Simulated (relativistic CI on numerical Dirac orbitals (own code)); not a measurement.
Inner-shell lines of Os49+

These numbers are calculated, not measured: Dirac-Coulomb-Breit CI, separate exchange-only KLI orbitals for each configuration, model QED (radiative potential, 1s self-energy scaled to tabulated hydrogen-like ionisation energies), unscaled Slater integrals (own radial code, finite nucleus).

CI space (outside the closed core 1s2 2s2 3s2 3p6): 2p⁶3d⁹, 2p⁵3d¹⁰, 2p⁵3d⁹4s, 2p⁵3d⁹4d. Levels of other configurations are missing.

The table holds the strongest lines. The upper levels have an inner-shell vacancy. Auger decay, open to those above the ionisation limit, is not computed, and radiative decays to configurations outside the model are missing too. Absolute energies can be off by a few tenths of a per cent, so close lines can change order. LS names give the leading component, which can be well under half, for lower levels too. Brackets number the levels in order of energy.

| E (eV) | Upper | Lower | A (s⁻¹) | gA (s⁻¹) |
| --- | --- | --- | --- | --- |
| 8962.9 | 2p⁵3d¹⁰ ²P°3/2 [3] | 2p⁶3d⁹ ²D3/2 [2] | 1.91e+14 | 7.63e+14 |
| 9038.9 | 2p⁵3d¹⁰ ²P°3/2 [3] | 2p⁶3d⁹ ²D5/2 [1] | 1.69e+15 | 6.76e+15 |
| 10486.1 | 2p⁵3d¹⁰ ²P°1/2 [4] | 2p⁶3d⁹ ²D3/2 [2] | 2.11e+15 | 4.22e+15 |
| 10781.2 | 2p⁵3d⁹4s ²F°7/2 [6] | 2p⁶3d⁹ ²D5/2 [1] | 3.50e+13 | 2.80e+14 |
| 10801.1 | 2p⁵3d⁹4s ²D°5/2 [10] | 2p⁶3d⁹ ²D5/2 [1] | 2.77e+13 | 1.66e+14 |
| 10801.7 | 2p⁵3d⁹4s ²F°5/2 [16] | 2p⁶3d⁹ ²D3/2 [2] | 3.96e+13 | 2.38e+14 |
| 11152.6 | 2p⁵3d⁹4d ⁴D°7/2 [22] | 2p⁶3d⁹ ²D5/2 [1] | 1.55e+13 | 1.24e+14 |
| 11180.9 | 2p⁵3d⁹4d ²D°5/2 [34] | 2p⁶3d⁹ ²D5/2 [1] | 1.57e+14 | 9.42e+14 |
| 11182.2 | 2p⁵3d⁹4d ²F°7/2 [37] | 2p⁶3d⁹ ²D5/2 [1] | 2.91e+13 | 2.33e+14 |
| 11182.3 | 2p⁵3d⁹4d ²P°3/2 [38] | 2p⁶3d⁹ ²D5/2 [1] | 1.46e+14 | 5.84e+14 |
| 11189.0 | 2p⁵3d⁹4d ²D°5/2 [42] | 2p⁶3d⁹ ²D5/2 [1] | 2.34e+13 | 1.40e+14 |
| 11189.6 | 2p⁵3d⁹4d ²F°7/2 [43] | 2p⁶3d⁹ ²D5/2 [1] | 1.45e+14 | 1.16e+15 |
| 11192.1 | 2p⁵3d⁹4d ⁴P°5/2 [68] | 2p⁶3d⁹ ²D3/2 [2] | 3.20e+13 | 1.92e+14 |
| 11199.1 | 2p⁵3d⁹4d ²P°3/2 [48] | 2p⁶3d⁹ ²D5/2 [1] | 5.60e+14 | 2.24e+15 |
| 11203.5 | 2p⁵3d⁹4d ²D°3/2 [75] | 2p⁶3d⁹ ²D3/2 [2] | 5.84e+13 | 2.34e+14 |
| 11204.8 | 2p⁵3d⁹4d ²F°5/2 [76] | 2p⁶3d⁹ ²D3/2 [2] | 1.37e+14 | 8.23e+14 |
| 11204.9 | 2p⁵3d⁹4d ²F°7/2 [49] | 2p⁶3d⁹ ²D5/2 [1] | 3.08e+14 | 2.47e+15 |
| 11205.4 | 2p⁵3d⁹4d ²D°5/2 [50] | 2p⁶3d⁹ ²D5/2 [1] | 4.54e+14 | 2.72e+15 |
| 11206.8 | 2p⁵3d⁹4d ²P°1/2 [78] | 2p⁶3d⁹ ²D3/2 [2] | 7.75e+14 | 1.55e+15 |
| 11209.8 | 2p⁵3d⁹4d ²D°3/2 [79] | 2p⁶3d⁹ ²D3/2 [2] | 6.74e+14 | 2.69e+15 |
| 11209.8 | 2p⁵3d⁹4d ²F°5/2 [80] | 2p⁶3d⁹ ²D3/2 [2] | 5.46e+14 | 3.27e+15 |
| 11213.6 | 2p⁵3d⁹4d ²F°7/2 [52] | 2p⁶3d⁹ ²D5/2 [1] | 2.32e+14 | 1.86e+15 |
| 11214.8 | 2p⁵3d⁹4d ²D°5/2 [53] | 2p⁶3d⁹ ²D5/2 [1] | 9.48e+13 | 5.69e+14 |
| 12662.1 | 2p⁵3d⁹4d ⁴D°1/2 [108] | 2p⁶3d⁹ ²D3/2 [2] | 7.88e+13 | 1.58e+14 |
| 12685.4 | 2p⁵3d⁹4d ²D°3/2 [110] | 2p⁶3d⁹ ²D3/2 [2] | 2.34e+14 | 9.37e+14 |
| 12687.3 | 2p⁵3d⁹4d ⁴D°3/2 [91] | 2p⁶3d⁹ ²D5/2 [1] | 3.05e+13 | 1.22e+14 |
| 12688.6 | 2p⁵3d⁹4d ⁴G°5/2 [111] | 2p⁶3d⁹ ²D3/2 [2] | 1.71e+14 | 1.03e+15 |
| 12691.4 | 2p⁵3d⁹4d ²F°7/2 [93] | 2p⁶3d⁹ ²D5/2 [1] | 1.23e+14 | 9.82e+14 |
| 12695.7 | 2p⁵3d⁹4d ²P°3/2 [95] | 2p⁶3d⁹ ²D5/2 [1] | 4.28e+14 | 1.71e+15 |
| 12696.2 | 2p⁵3d⁹4d ²P°1/2 [112] | 2p⁶3d⁹ ²D3/2 [2] | 2.94e+14 | 5.88e+14 |
| 12697.4 | 2p⁵3d⁹4d ²F°7/2 [96] | 2p⁶3d⁹ ²D5/2 [1] | 3.34e+14 | 2.67e+15 |
| 12699.2 | 2p⁵3d⁹4d ²D°5/2 [97] | 2p⁶3d⁹ ²D5/2 [1] | 4.56e+14 | 2.74e+15 |
| 12704.5 | 2p⁵3d⁹4d ²F°5/2 [113] | 2p⁶3d⁹ ²D3/2 [2] | 2.83e+14 | 1.70e+15 |
| 12707.7 | 2p⁵3d⁹4d ²D°3/2 [115] | 2p⁶3d⁹ ²D3/2 [2] | 2.07e+14 | 8.28e+14 |
| 12743.8 | 2p⁵3d⁹4d ²P°1/2 [123] | 2p⁶3d⁹ ²D3/2 [2] | 8.56e+13 | 1.71e+14 |

The calculation behind this took 0.27 s on one thread (processor not recorded).
